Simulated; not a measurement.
```xyz
11

C     0.623    1.719    0.150
C    -0.182    0.517    0.496
C    -0.150   -0.630   -0.151
C    -0.658   -1.974   -0.241
Se    0.688   -1.477   -1.623
H     1.265    2.015    0.985
H     1.254    1.530   -0.719
H    -0.023    2.574   -0.073
H    -0.854    0.583    1.350
H    -0.307   -2.721    0.465
H    -1.655   -2.137   -0.638
```

The species carries charge 0 and has multiplicity 1.

Question: List the ωB97M-V/def2-TZVPP orbital energies in eV. (Best estimate.)

Answer: Computed: Occupied: -12367.96, -1588.24, -1423.01, -1422.98, -1422.92, -282.76, -282.63, -281.78, -281.39, -217.69, -160.67, -160.55, -160.32, -60.58, -60.56, -60.38, -60.28, -60.25, -26.62, -24.32, -21.28, -20.20, -17.19, -15.96, -15.58, -14.22, -14.14, -13.00, -11.12, -10.49, -10.32, -8.19. Lowest empty: 1.42, 2.19, 2.77, 3.36, 3.53, 4.26, 4.75, 4.91.

Wall-clock time of a run on this molecule (11 atoms): wB97M-V/def2-TZVPP single point, 15 s. It ran on 4 threads of Arm Neoverse V1. The host was shared with other jobs. The program was a development build.
